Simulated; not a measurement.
One change: `C#[C][Ga]([NH2])[SiH3]` becomes `[NH2][GaH][SiH3]`.

PBE0-D4/def2-TZVP geometries, multiplicity 1. Each molecule was computed in one conformer, which needn't be the lowest.

Scalar relativity is left out up to krypton.

| property | `C#[C][Ga]([NH2])[SiH3]` |
| --- | --- |
| LUMO energy (B3LYP/def2-TZVPP) / eV | -1.56 |
| size of the dipole moment (ωB97M-V/def2-TZVPP) / D | 0.88 |
| HOMO–LUMO gap (B3LYP/def2-TZVPP) / eV | 5.65 |
| size of the dipole moment (PBE/def2-TZVPP) / D | 1.09 |
| ideal-gas entropy at 298 K and 1 bar (rigid rotor, harmonic PBE0-D4/def2-TZVP) / J/(mol·K) | 396 |
| HOMO energy (ωB97M-V/def2-TZVPP) / eV | -9.79 |

Give the same properties after the change, and the shifts. (Estimate.)

Computed: 
| property | `[NH2][GaH][SiH3]` | shift |
| --- | --- | --- |
| LUMO energy (B3LYP/def2-TZVPP) / eV | -1.38 | 0.18 |
| size of the dipole moment (ωB97M-V/def2-TZVPP) / D | 1.09 | 0.21 |
| HOMO–LUMO gap (B3LYP/def2-TZVPP) / eV | 5.86 | 0.21 |
| size of the dipole moment (PBE/def2-TZVPP) / D | 1.30 | 0.21 |
| ideal-gas entropy at 298 K and 1 bar (rigid rotor, harmonic PBE0-D4/def2-TZVP) / J/(mol·K) | 339 | -57 |
| HOMO energy (ωB97M-V/def2-TZVPP) / eV | -9.66 | 0.13 |

The zero-point energy changes by -31.4 kJ/mol with -6 modes. Dipoles are sizes alone; their direction can turn. Modes under 60 cm⁻¹, often nearly free rotors, make the harmonic entropy too high.

B3LYP here is the variant with VWN-RPA as its local correlation; programs differ in this.

Positive LUMOs are unbound, so they and the gaps depend on the basis.

Wall times of runs on species here (9 to 11 atoms): PBE0-D4/def2-TZVPP single point (2 runs), 3.7 to 6 s each on 2 threads; PBE0-D4/def2-TZVP vibrational analysis (2 runs), 51 s to 1.8 min each on 2 threads, plus one NVIDIA H100 GPU for one of the runs. They ran on AMD EPYC 7R13 or Arm Neoverse V2. The hosts and some GPUs were shared, and the program was a development build.
